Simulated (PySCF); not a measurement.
PySCF input file for In(H)3(NH3) (H₆InN), SMILES N.[InH3] (of its parts, which are bonded in the computed structure), neutral, multiplicity 1, PBE0-D3(BJ)/def2-TZVP. Geometry optimised at PBE0-D3(BJ)/def2-TZVP. The def2 effective core potentials stand for the cores of In; spin–orbit coupling is left out.

```python
import numpy as np
from pyscf import gto, scf, dft, df
from pyscf.hessian import thermo

mol = gto.M(
    atom='''
    In   -0.00000000    0.00000000    0.39459015
    H     1.49477848    0.86301076    0.58264061
    H    -1.49477848    0.86301075    0.58264061
    H     0.00000000   -1.72602152    0.58264061
    N    -0.00000000   -0.00000000   -2.00017326
    H    -0.82001192   -0.47343410   -2.36054219
    H     0.82001193   -0.47343410   -2.36054218
    H     0.00000000    0.94686821   -2.36054218
    ''',
    basis='def2-TZVP',
    ecp={'In': 'def2-tzvp'},
    charge=0,
    spin=0,
    max_memory=1600,
    verbose=3,
)
mf = dft.RKS(mol, xc='pbe0').density_fit(auxbasis='def2-universal-jkfit')
mf.disp = 'd3bj'
mf.grids.level = 3
mf.conv_tol = 1e-11
mf.max_cycle = 100
mf.kernel()

# [left out here: the lines that compute and print the analytic Hessian (its translational invariance restored by hand, since the grid's response is missing), thermochemistry and intensities]
```

It prints:

```
converged SCF energy = -248.432593241072

WARN: DFTD3 does not support analytical Hessian, using finite difference


WARN: Mole.unit (angstrom) is changed to Bohr

Mode                                 0                   1                   2
Irrep
Freq [cm^-1]                       56.3640            271.4741            294.2260
Reduced mass [au]                   1.0080              4.7420              1.0133
Force const [Dyne/A]                0.0019              0.2059              0.0517
Char temp [K]                      81.0953            390.5908            423.3257
Normal mode                   x     y     z       x     y     z       x     y     z
       0  In                 0.00 -0.00  0.00   -0.00 -0.00  0.03   -0.01 -0.00 -0.00
       1   H                 0.14 -0.24  0.00    0.00  0.00 -0.03    0.09 -0.00 -0.61
       2   H                 0.14  0.24 -0.00   -0.00  0.00 -0.03    0.10  0.03  0.54
       3   H                -0.28  0.00  0.00    0.00 -0.00 -0.03    0.12  0.01  0.07
       4   N                 0.00 -0.00 -0.00   -0.00 -0.00 -0.22    0.00  0.00  0.00
       5   H                 0.25 -0.44  0.00    0.00  0.00 -0.23    0.15  0.01 -0.34
       6   H                 0.25  0.44 -0.00   -0.00  0.00 -0.23    0.15  0.02  0.30
       7   H                -0.50  0.00  0.00    0.00 -0.00 -0.23    0.16  0.02  0.04
Mode                                 3                   4                   5
Irrep
Freq [cm^-1]                      294.2570            567.8543            567.8596
Reduced mass [au]                   1.0133              1.1349              1.1349
Force const [Dyne/A]                0.0517              0.2156              0.2156
Char temp [K]                     423.3704            817.0159            817.0235
Normal mode                   x     y     z       x     y     z       x     y     z
       0  In                 0.00 -0.01 -0.00   -0.00 -0.00  0.00    0.00 -0.00  0.00
       1   H                -0.03  0.12 -0.27    0.03  0.01 -0.41    0.09 -0.15  0.03
       2   H                 0.01  0.11 -0.40   -0.07 -0.14  0.18   -0.06 -0.05 -0.37
       3   H                -0.01  0.08  0.67   -0.15  0.02  0.23    0.10  0.03  0.34
       4   N                -0.00  0.00  0.00    0.08  0.05 -0.00   -0.05  0.08 -0.00
       5   H                -0.02  0.15 -0.15   -0.11 -0.07  0.58    0.08 -0.13 -0.04
       6   H                -0.01  0.15 -0.22   -0.12 -0.09 -0.26    0.07 -0.12  0.52
       7   H                -0.02  0.14  0.37   -0.13 -0.07 -0.32    0.09 -0.11 -0.48
Mode                                 6                   7                   8
Irrep
Freq [cm^-1]                      607.9080            607.9095            632.0069
Reduced mass [au]                   1.0347              1.0347              1.0304
Force const [Dyne/A]                0.2253              0.2253              0.2425
Char temp [K]                     874.6442            874.6465            909.3172
Normal mode                   x     y     z       x     y     z       x     y     z
       0  In                 0.00  0.01  0.00   -0.01  0.00  0.00    0.00  0.00 -0.01
       1   H                 0.25 -0.49 -0.02    0.30 -0.46  0.02   -0.05 -0.03  0.56
       2   H                -0.37 -0.65 -0.01    0.13  0.16 -0.03    0.05 -0.03  0.56
       3   H                -0.20 -0.04  0.03    0.75 -0.01  0.01   -0.00  0.06  0.56
       4   N                -0.01 -0.02  0.00    0.02 -0.01  0.00   -0.00  0.00 -0.02
       5   H                 0.01  0.05 -0.13   -0.05  0.02  0.13    0.00  0.00 -0.03
       6   H                 0.02  0.05 -0.05   -0.05  0.01 -0.18   -0.00  0.00 -0.03
       7   H                 0.01  0.04  0.18   -0.05  0.01  0.05    0.00 -0.00 -0.03
Mode                                 9                  10                  11
Irrep
Freq [cm^-1]                     1164.1172           1657.5587           1657.5644
Reduced mass [au]                   1.1886              1.0629              1.0629
Force const [Dyne/A]                0.9490              1.7206              1.7206
Char temp [K]                    1674.9055           2384.8579           2384.8662
Normal mode                   x     y     z       x     y     z       x     y     z
       0  In                 0.00  0.00  0.00   -0.00 -0.00 -0.00   -0.00  0.00  0.00
       1   H                 0.00  0.00  0.00    0.02  0.01  0.00    0.01  0.01  0.00
       2   H                -0.00  0.00  0.00    0.00  0.00 -0.00    0.02 -0.01 -0.00
       3   H                -0.00 -0.00  0.00    0.00  0.02 -0.00    0.00 -0.01  0.00
       4   N                -0.00 -0.00 -0.11   -0.03 -0.05  0.00   -0.05  0.03  0.00
       5   H                -0.16 -0.09  0.49   -0.28  0.24  0.22    0.26 -0.59  0.12
       6   H                 0.16 -0.09  0.49    0.36  0.64 -0.01   -0.13  0.05 -0.26
       7   H                 0.00  0.19  0.49    0.38 -0.12 -0.22    0.63  0.07  0.13
Mode                                12                  13                  14
Irrep
Freq [cm^-1]                     1764.8944           1764.8970           1783.9726
Reduced mass [au]                   1.0189              1.0189              1.0082
Force const [Dyne/A]                1.8699              1.8699              1.8905
Char temp [K]                    2539.2902           2539.2938           2566.7393
Normal mode                   x     y     z       x     y     z       x     y     z
       0  In                 0.00  0.01  0.00    0.01 -0.00  0.00    0.00  0.00 -0.00
       1   H                -0.39 -0.17 -0.05   -0.58 -0.36 -0.08    0.50  0.29  0.06
       2   H                 0.35 -0.15 -0.05   -0.60  0.37  0.09   -0.50  0.29  0.06
       3   H                 0.00 -0.80  0.10    0.05  0.03 -0.00    0.00 -0.57  0.06
       4   N                -0.00 -0.00 -0.00   -0.00  0.00  0.00    0.00 -0.00 -0.00
       5   H                -0.01  0.02  0.00    0.00 -0.01  0.01   -0.00 -0.00 -0.00
       6   H                 0.01  0.02  0.00    0.00  0.01 -0.01    0.00 -0.00 -0.00
       7   H                 0.00 -0.00 -0.01    0.03  0.00  0.00   -0.00  0.00 -0.00
Mode                                15                  16                  17
Irrep
Freq [cm^-1]                     3504.9873           3629.1385           3629.1534
Reduced mass [au]                   1.0262              1.0914              1.0914
Force const [Dyne/A]                7.4278              8.4690              8.4691
Char temp [K]                    5042.8963           5221.5223           5221.5437
Normal mode                   x     y     z       x     y     z       x     y     z
       0  In                 0.00  0.00  0.00    0.00 -0.00  0.00    0.00  0.00 -0.00
       1   H                -0.00 -0.00 -0.00    0.00  0.00 -0.00   -0.00 -0.00  0.00
       2   H                 0.00 -0.00 -0.00   -0.00  0.00 -0.00   -0.00  0.00 -0.00
       3   H                 0.00  0.00 -0.00    0.00  0.00  0.00    0.00 -0.00 -0.00
       4   N                -0.00  0.00  0.04    0.00 -0.08  0.00    0.08  0.00  0.00
       5   H                -0.47 -0.27 -0.17    0.31  0.16  0.13   -0.55 -0.33 -0.24
       6   H                 0.47 -0.27 -0.17   -0.34  0.18  0.14   -0.53  0.32  0.23
       7   H                -0.00  0.54 -0.17    0.00  0.73 -0.27    0.02 -0.02  0.01
temperature 298.1500 [K]
pressure 101325.00 [Pa]
Rotational constants [GHz] 43.12054 5.23169 5.23169
Symmetry number 3
Zero-point energy (ZPE) 0.05572 [Eh]   146280.219 [J/mol]
                           tot       elec      trans        rot        vib
Entropy [J/mol/K]       305.332      0.000    169.911     87.622     47.799
Cv [J/mol/K]             77.937      0.000     12.472     12.472     52.994
Cp [J/mol/K]             86.251      0.000     20.786     12.472     52.994
Internal energy [J/mol]                      3718.434   3718.434 154088.794
Internal energy [Eh]   -248.37107  -248.43259
Enthalpy [J/mol]                             6197.391   3718.434 154088.794
Enthalpy [Eh]          -248.37013
Gibbs free energy [J/mol]                  -44461.619 -22405.999 139837.406
Gibbs free energy [Eh] -248.40480
static polarisability / bohr^3: [[ 5.2655e+01 -0.0000e+00  0.0000e+00]
 [ 0.0000e+00  5.2655e+01 -3.0000e-03]
 [-0.0000e+00  0.0000e+00  5.0707e+01]]
largest difference of analytic and finite-field dipole derivatives / e: 0.0014825830168958554
mode   freq/cm-1   IR/(km/mol)   Raman/(A^4/amu)   depolarisation
   1       56.36         0.000             0.000            0.606
   2      271.47        20.280             0.732            0.203
   3      294.23         2.168            12.607            0.750
   4      294.26         2.169            12.598            0.750
   5      567.85         9.874            10.323            0.750
   6      567.86         9.870            10.306            0.750
   7      607.91       199.958            13.853            0.750
   8      607.91       199.948            13.869            0.750
   9      632.01       269.178             1.613            0.520
  10     1164.12       165.958             1.307            0.228
  11     1657.56        20.893             3.169            0.750
  12     1657.56        20.891             3.169            0.750
  13     1764.89       381.028            88.533            0.750
  14     1764.90       381.006            88.552            0.750
  15     1783.97        16.797           363.280            0.045
  16     3504.99         8.700           100.492            0.000
  17     3629.14        34.767            35.105            0.750
  18     3629.15        34.763            35.097            0.750
max |gradient| / (hartree/bohr): 1.1619750600430631e-05
APT charges: [ 1.1362 -0.384  -0.384  -0.384  -0.5377  0.1845  0.1845  0.1845]
```

Self-consistency was reached.
